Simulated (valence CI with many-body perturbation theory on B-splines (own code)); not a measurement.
## Run record, Ra XL

Calculated by configuration interaction combined with many-body perturbation theory (CI+MBPT): three valence electrons over a frozen Dirac-Fock core [Kr] 4d10, a basis of 8 s, 8 p, 9 d, 9 f, 6 g, 3 h, 2 i functions for each j, with the one-electron correlation potential Σ1 (screened to all orders), the two-electron term Σ2, the three-electron term Σ3, Breit, model QED; selected single and double excitations, second order for the rest, scaled by the run's own slope (own B-spline code, finite nucleus).

Command, and the settings that its task file holds:

```sh
python run_cv.py task.json out
```

```
atom Ra  Z=88  mass_number=226  rms_radius_fm=5.7211
core [Kr] 4d10
valence 4f3
avg = 1
basis = L
breit = 1
cap = 40000
capref = 1200
cscale = 1
de = 0.0
dress = 0
eps = 2e-08
extrap = 1
h = 0.27
hh = 1
l2 = 3
lcore = 6
maxit = 60
n2 = 5
natural = 1
nlev = 60
nno = [5, 5, 6, 7, 5, 3, 2]
nroot = 26
nsp = [3, 3, 3, 2, 1, 0, 0]
pt2 = 1
qed = 1
rpa = 1
s1 = 1
s2 = 1
s3 = 1
screen = 1
tol = 2e-05
whole = 1
```

It took 2.2 min on 1 thread of Intel(R) Xeon(R) Processor @ 2.30GHz (shared host).

Log. The first blocks belong to the next ion, which gives the ionisation energy. Fields: 2J, parity (1 odd), roots, reference size, generating configurations, candidates as configurations/state functions, variational space P, stored matrix elements, Davidson steps; e2 is the range of second-order energies in hartree. The first line gives the box (bohr), its intervals, the orbitals and the steps of their self-consistent field. Window is the range of levels sought, series limit the energy at which the first omitted orbital would enter, core excitation an estimate of the first excitation out of the core, left out the lowest levels not solved, and shifts from estimates the range by which levels moved from their first estimate, all in cm⁻¹.

```
rmax 3.7 intervals 57 orbitals 82 references ['4f3', '4f2 5s', '4f2 5p', '4f2 5d', '4f 5s2'] scf 3 t 3.0
2J=8 par=0 roots 2 ref 30 generators 2 cand 1186/1186 P 730/730 nnz 0 it 0
2J=8 par=0 roots 2 ref 30 generators 4 cand 486/486 P 971/971 nnz 0 it 0
   second order: generators 6 cand 245/245 e2 -0.00000 -0.00000
2J=4 par=0 roots 2 ref 45 generators 3 cand 1145/1145 P 795/795 nnz 0 it 0
2J=4 par=0 roots 2 ref 45 generators 3 cand 395/395 P 1024/1024 nnz 0 it 0
   second order: generators 6 cand 166/166 e2 -0.00000 -0.00000
2J=10 par=0 roots 2 ref 15 generators 2 cand 937/937 P 617/617 nnz 0 it 0
2J=10 par=0 roots 2 ref 15 generators 4 cand 335/335 P 755/755 nnz 0 it 0
   second order: generators 8 cand 197/197 e2 -0.00000 -0.00000
reference levels 686, estimated 41, window 433266 1/cm; series limit 8466608, core excitation 2266711
2J=9 par=1 roots 7 ref 55 generators 4 cand 2795/9674 P 1812/7076 nnz 1.4e+07 it 6
2J=9 par=1 roots 7 ref 55 generators 4 cand 1506/5151 P 2513/9590 nnz 2.4e+07 it 7
   second order: generators 4 cand 805/2637 e2 -0.00001 -0.00000
2J=3 par=1 roots 6 ref 49 generators 4 cand 2393/6212 P 1867/5255 nnz 7.4e+06 it 4
2J=3 par=1 roots 6 ref 49 generators 4 cand 1361/3505 P 2442/6808 nnz 1.2e+07 it 5
   second order: generators 4 cand 786/1952 e2 -0.00001 -0.00000
2J=11 par=1 roots 5 ref 42 generators 3 cand 2538/8168 P 1585/5994 nnz 1e+07 it 4
2J=11 par=1 roots 5 ref 42 generators 3 cand 1515/4715 P 2221/8215 nnz 1.8e+07 it 4
   second order: generators 3 cand 879/2494 e2 -0.00001 -0.00000
2J=5 par=1 roots 7 ref 62 generators 4 cand 2769/8923 P 1917/6969 nnz 1.3e+07 it 4
2J=5 par=1 roots 7 ref 62 generators 4 cand 1457/4514 P 2542/9040 nnz 2.1e+07 it 4
   second order: generators 5 cand 2460/8111 e2 -0.00001 -0.00001
2J=13 par=1 roots 3 ref 26 generators 2 cand 2040/6008 P 1334/4491 nnz 5.6e+06 it 3
2J=13 par=1 roots 3 ref 26 generators 2 cand 1404/4042 P 1916/6356 nnz 1.1e+07 it 4
   second order: generators 2 cand 822/2177 e2 -0.00001 -0.00001
2J=7 par=1 roots 7 ref 64 generators 3 cand 2869/10068 P 1823/7302 nnz 1.4e+07 it 4
2J=7 par=1 roots 7 ref 64 generators 3 cand 1566/5325 P 2531/9823 nnz 2.5e+07 it 5
   second order: generators 4 cand 2502/9216 e2 -0.00001 -0.00001
2J=15 par=1 roots 3 ref 16 generators 3 cand 1422/3722 P 1217/3727 nnz 4e+06 it 3
2J=15 par=1 roots 3 ref 16 generators 3 cand 1024/2509 P 1647/4975 nnz 7.1e+06 it 4
   second order: generators 3 cand 594/1261 e2 -0.00000 -0.00000
2J=1 par=1 roots 2 ref 26 generators 2 cand 1801/2934 P 1474/2582 nnz 1.8e+06 it 4
2J=1 par=1 roots 2 ref 26 generators 2 cand 1350/2160 P 1976/3455 nnz 3.2e+06 it 4
   second order: generators 2 cand 848/1287 e2 -0.00000 -0.00000
2J=17 par=1 roots 1 ref 6 generators 1 cand 1141/2655 P 804/2224 nnz 0 it 4
2J=17 par=1 roots 1 ref 6 generators 1 cand 883/1934 P 1078/2909 nnz 2.6e+06 it 4
   second order: generators 1 cand 609/1249 e2 -0.00000 -0.00000
left out: unestimated 2637687, estimated none, shifts from estimates -6 to 13
operators 4.4
```

The Davidson iterations converged.

The last digits are not significant, and no measured levels were compared; by estimate large intervals hold to a few tenths of a per cent, small ones and those within an open d or f shell to about a per cent. Core correlation moves these levels by up to 7300 cm⁻¹, and in measured spectra 5 to 20 % of such shifts remained as error; rates that hang on mixing are uncertain with them. Only levels of the ground parity were solved; by the run's estimate the other parity begins above the list, which can be wrong where configurations are misplaced.

* Valence energy: -198.7479 hartree
* Ionisation energy: 1733.9 eV (NIST: 1750 ± 90 eV (theoretical))
* Reference configurations for the orbitals: 4f3, 4f2 5s, 4f2 5p, 4f2 5d, 4f 5s2
* Radial orbitals: 82
* Box radius: 3.733 bohr
* Largest variational space: 9823
* Lowest levels: (4f5/2^3) J=9/2 0.0, (4f5/2^3) J=3/2 52264, (4f5/2^2 4f7/2) J=11/2 [a] 75986, (4f5/2^3) J=5/2 83512, (4f5/2^2 4f7/2) J=9/2 [a] 105880, (4f5/2^2 4f7/2) J=13/2 117390, (4f5/2^2 4f7/2) J=5/2 [a] 123710, (4f5/2^2 4f7/2) J=3/2 [a] 125370, (4f5/2^2 4f7/2) J=7/2 [a] 126670, (4f5/2^2 4f7/2) J=15/2 143670, (4f5/2^2 4f7/2) J=7/2 [b] 147500, (4f5/2^2 4f7/2) J=1/2 166550, (4f5/2^2 4f7/2) J=11/2 [b] 167250, (4f5/2^2 4f7/2) J=3/2 [b] 167630 cm⁻¹

Levels are named by their leading jj configuration (3d3/2^4 stands for four electrons in 3d with j = 3/2), which in mixed levels can hold well under half, so a name can repeat and another be missing. Letters in brackets count levels of one name in rising energy.
